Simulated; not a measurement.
Values are calculated unless marked as measured or tabulated.
All-electron atom: Lv I in [Rn] 5f14 6d10 7s2 7p4 (a chosen configuration; the ground configuration is not known). Level of theory: scalar-relativistic Kohn-Sham, PBE, spin-unpolarised, spherical densities, finite nucleus; Fermi nuclear charge, rms radius 6.12 fm (estimated from 0.836 A^(1/3) + 0.57 fm) (a radial shooting solver on a logarithmic mesh with Libxc functionals).

Local quantities along the radius. ELF = 1/(1 + alpha^2) is the electron localisation function; alpha = (tau - tau_W)/tau_unif compares the Pauli kinetic energy density with that of the uniform gas. tau is taken from the large components.

| r (bohr) | ELF | alpha |
|---|---|---|
| 0.0007001 | 1.000 | 0.01260 |
| 0.0008216 | 1.000 | 0.01448 |
| 0.0009642 | 1.000 | 0.01680 |
| 0.001131 | 1.000 | 0.01973 |
| 0.001328 | 0.999 | 0.02348 |
| 0.001558 | 0.999 | 0.02837 |
| 0.001829 | 0.999 | 0.03486 |
| 0.002146 | 0.998 | 0.04368 |
| 0.002498 | 0.997 | 0.05523 |
| 0.002932 | 0.995 | 0.07244 |
| 0.00344 | 0.991 | 0.09767 |
| 0.004037 | 0.982 | 0.1356 |
| 0.004738 | 0.964 | 0.1943 |
| 0.00556 | 0.924 | 0.2864 |
| 0.006524 | 0.843 | 0.4309 |
| 0.007656 | 0.704 | 0.6490 |
| 0.008985 | 0.529 | 0.9435 |
| 0.01054 | 0.390 | 1.250 |
| 0.01237 | 0.333 | 1.415 |
| 0.01452 | 0.364 | 1.323 |
| 0.01704 | 0.472 | 1.057 |
| 0.02 | 0.613 | 0.7937 |
| 0.02347 | 0.719 | 0.6254 |
| 0.02754 | 0.758 | 0.5643 |
| 0.03232 | 0.725 | 0.6154 |
| 0.03792 | 0.605 | 0.8088 |
| 0.0445 | 0.434 | 1.142 |
| 0.05222 | 0.347 | 1.370 |
| 0.06129 | 0.415 | 1.188 |
| 0.07135 | 0.570 | 0.8687 |
| 0.08372 | 0.683 | 0.6815 |
| 0.09825 | 0.668 | 0.7057 |
| 0.1153 | 0.510 | 0.9798 |
| 0.1353 | 0.352 | 1.356 |
| 0.1588 | 0.405 | 1.213 |
| 0.1863 | 0.601 | 0.8155 |
| 0.2187 | 0.699 | 0.6566 |
| 0.2566 | 0.628 | 0.7699 |
| 0.3011 | 0.397 | 1.233 |
| 0.3534 | 0.301 | 1.525 |
| 0.4147 | 0.491 | 1.017 |
| 0.4866 | 0.644 | 0.7438 |
| 0.5711 | 0.613 | 0.7946 |
| 0.6702 | 0.498 | 1.004 |
| 0.7865 | 0.433 | 1.145 |
| 0.9229 | 0.480 | 1.041 |
| 1.083 | 0.552 | 0.9004 |
| 1.271 | 0.560 | 0.8871 |
| 1.492 | 0.513 | 0.9735 |
| 1.75 | 0.463 | 1.078 |
| 2.038 | 0.439 | 1.131 |
| 2.391 | 0.445 | 1.117 |
| 2.806 | 0.469 | 1.064 |
| 3.293 | 0.484 | 1.033 |
| 3.864 | 0.453 | 1.099 |
| 4.535 | 0.354 | 1.351 |
| 5.322 | 0.208 | 1.949 |
| 6.245 | 0.084 | 3.310 |
| 7.329 | 0.022 | 6.685 |
| 8.6 | 0.004 | 16.34 |
| 10.09 | 0.000 | 49.31 |

On this mesh the ELF has minima near r = 0.012, 0.052, 0.14, 0.35, 0.79 bohr, which separate the shells, and maxima near 0.028 (0.76), 0.084 (0.68), 0.22 (0.70), 0.49 (0.64), 1.3 (0.56), 3.3 (0.48).

Self-consistent cycle (total energy in hartree, residual of the potential): 1: -51649.35304, 2e+01; 2: -51651.36924, 1e+01; 3: -51646.38004, 2e+00; 4: -51645.18149, 2e-01; 5: -51645.16377, 2e-02; 6: -51645.17316, 3e-03; 7: -51645.17367, 4e-04; 8: -51645.17376, 3e-04; 9: -51645.17376, 1e-04; 10: -51645.17376, 2e-05; 11: -51645.17376, 9e-07; 12: -51645.17376, 4e-08; 13: -51645.17376, 2e-08.

Cost: the run behind this took 0.22 s (wall time) on one thread (processor not recorded).
